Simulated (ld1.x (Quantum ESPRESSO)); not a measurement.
# Building the ultrasoft potential for Ga (Z = 31) (PBE, scalar-relativistic).

Input for ld1.x (Quantum ESPRESSO) 7.5:

```
&input
   title='Ga', zed=31., rel=1, dft='PBE', iswitch=3,
   config='[Ar] 3d10 4s1 4p2',
   nld=3, rlderiv=2.95, eminld=-4.0, emaxld=5.0, deld=0.02
 /
 &inputp
   pseudotype=3, tm=.true., lloc=-1, rcloc=1.60,
   nlcc=.true., new_core_ps=.true.,
   which_augfun='PSQ', rmatch_augfun=0.65,
   file_pseudopw='Ga.UPF', file_wfcaegen='ae.wfc', file_wfcncgen='nc.wfc', file_beta='beta', file_chi='chi', file_wfcusgen='us.wfc'
 /
6
4S  1  0   1.00   0.00  1.45  1.85  0.0
4S  1  0   0.00   0.05  1.45  1.85  0.0
4P  2  1   2.00   0.00  2.30  2.70  0.0
4P  2  1   0.00   0.85  2.30  2.70  0.0
3D  3  2  10.00   0.00  0.55  0.70  0.0
3D  3  2   0.00  -1.25  0.55  0.70  0.0
 &test
   configts(1)='3d10 4s1 4p2'
 /
```

Command:

```bash
ld1.x < Ga.in > Ga.out
```

Output (shortened: banner, matrices, multipoles, cross overlaps and the repeated all-electron block are left out):

```
Program LD1 v.7.5
     --------------------------- All-electron run ----------------------------

     Ga
     scalar relativistic calculation

     atomic number is 31.00
     dft =PBE   lsd =0 sic =0 latt =0  beta=0.20 tr2=1.0E-14
     Exchange-correlation= PBE
                           (   1   4   3   4   0   0   0)
     mesh =1205 r(mesh) = 101.09016 a.u. xmin = -7.00 dx = 0.01250
     1 Ry =  13.60569312 eV, c = 137.03599908

     n l     nl                  e(Ry)          e(Ha)          e(eV)
     1 0     1S 1( 2.00)      -752.0318      -376.0159    -10231.9136
     2 0     2S 1( 2.00)       -92.9156       -46.4578     -1264.1818
     2 1     2P 1( 6.00)       -80.8997       -40.4499     -1100.6968
     3 0     3S 1( 2.00)       -11.0293        -5.5147      -150.0616
     3 1     3P 1( 6.00)        -7.4082        -3.7041      -100.7938
     3 2     3D 1(10.00)        -1.5461        -0.7730       -21.0351
     4 0     4S 1( 1.00)        -0.7382        -0.3691       -10.0436
     4 1     4P 1( 2.00)        -0.2461        -0.1231        -3.3484

     final scf error:  8.5E-15 reached in  34 iterations

     Etot =   -3887.398627 Ry,   -1943.699314 Ha,  -52890.752772 eV

     Ekin =    3953.480589 Ry,    1976.740295 Ha,   53789.843664 eV
     Encl =   -9364.231684 Ry,   -4682.115842 Ha, -127406.862630 eV
     Eh   =    1674.170646 Ry,     837.085323 Ha,   22778.252042 eV
     Exc  =    -150.818178 Ry,     -75.409089 Ha,   -2051.985848 eV

     normalization and overlap integrals

     s(1S/1S) =  1.000000  <r> =   0.0486  <r2> =    0.0032  r(max) =   0.0319
     s(2S/2S) =  1.000000  <r> =   0.2178  <r2> =    0.0560  r(max) =   0.1833
     s(2P/2P) =  1.000000  <r> =   0.1907  <r2> =    0.0446  r(max) =   0.1464
     s(3S/3S) =  1.000000  <r> =   0.6518  <r2> =    0.4906  r(max) =   0.5647
     s(3P/3P) =  1.000000  <r> =   0.6791  <r2> =    0.5440  r(max) =   0.5647
     s(3D/3D) =  1.000000  <r> =   0.8064  <r2> =    0.8506  r(max) =   0.5305
     s(4S/4S) =  1.000000  <r> =   2.2935  <r2> =    6.1048  r(max) =   1.8748
     s(4P/4P) =  1.000000  <r> =   3.2135  <r2> =   12.3614  r(max) =   2.4683

     ------------------------ End of All-electron run ------------------------

     --------------------- Generating US pseudopotential ---------------------

      Generating local potential from pseudized AE potential:
      Matching radius rcloc =   1.6000

      Local pseudo, rcloc= 1.594 Estimated cut-off energy=     9.65 Ry

      Computing core charge for nlcc:

       r > 0.31 : true rho core
      Core charge pseudized with two Bessel functions
      Integrated core pseudo-charge :  14.62
      Wfc-us  4S rcutus= 1.852  Estimated cut-off energy=    12.92 Ry
      Wfc-us  4S rcutus= 1.852  Estimated cut-off energy=    14.17 Ry
      Wfc-us  4P rcutus= 2.694  Estimated cut-off energy=    10.45 Ry
      Wfc-us  4P rcutus= 2.694  Estimated cut-off energy=    14.26 Ry
      Wfc-us  3D rcutus= 0.698  Estimated cut-off energy=   231.45 Ry
      Wfc-us  3D rcutus= 0.698  Estimated cut-off energy=   232.34 Ry

     Q pseudized with Bessel functions
     Expected ecutrho=    1002.3895 due to l1=  2   l2=  2

     ------------------- End of pseudopotential generation -------------------

     Computing logarithmic derivative in   2.95880
     Computing logarithmic derivative in   2.95880
     Computing the partial wave expansion
     R is outside the sphere for l=    0 j= 0.00
     R is outside the sphere for l=    0 j= 0.00
     R is outside the sphere for l=    1 j= 0.00
     R is outside the sphere for l=    1 j= 0.00
     R is outside the sphere for l=    2 j= 0.00
     R is outside the sphere for l=    2 j= 0.00

     ---------------------- Testing the pseudopotential ----------------------

     Ga
     scalar relativistic calculation

     atomic number is 31.00   valence charge is 13.00
     dft =PBE   lsd =0 sic =0 latt =0  beta=0.20 tr2=1.0E-14
     mesh =1205 r(mesh) = 101.09016 xmin = -7.00 dx = 0.01250

     n l     nl             e AE (Ry)        e PS (Ry)    De AE-PS (Ry)
     3 2     3D   1(10.00)       -1.54605       -1.54605        0.00000
     1 0     4S   1( 1.00)       -0.73819       -0.73819        0.00000
     2 1     4P   1( 2.00)       -0.24611       -0.24611        0.00000

     eps = 1.0E-15  iter =  4

     Etot =   -3887.398627 Ry,   -1943.699314 Ha,  -52890.752772 eV
     Etotps =  -218.822464 Ry,    -109.411232 Ha,   -2977.231297 eV

     Ekin =     182.935747 Ry,      91.467874 Ha,    2488.967641 eV
     Encl =    -339.899947 Ry,    -169.949973 Ha,   -4624.574368 eV
     Ehrt =     145.003815 Ry,      72.501908 Ha,    1972.877412 eV
     Ecxc =     -92.616872 Ry,     -46.308436 Ha,   -1260.116736 eV
     (Ecc =     -60.098802 Ry,     -30.049401 Ha,    -817.685854 eV)
     Epseu=    -114.245208 Ry,     -57.122604 Ha,   -1554.385246 eV

     ---------------------- End of pseudopotential test ----------------------
```

Generation and configuration tests took about 3.2 s on one core of a shared server CPU.
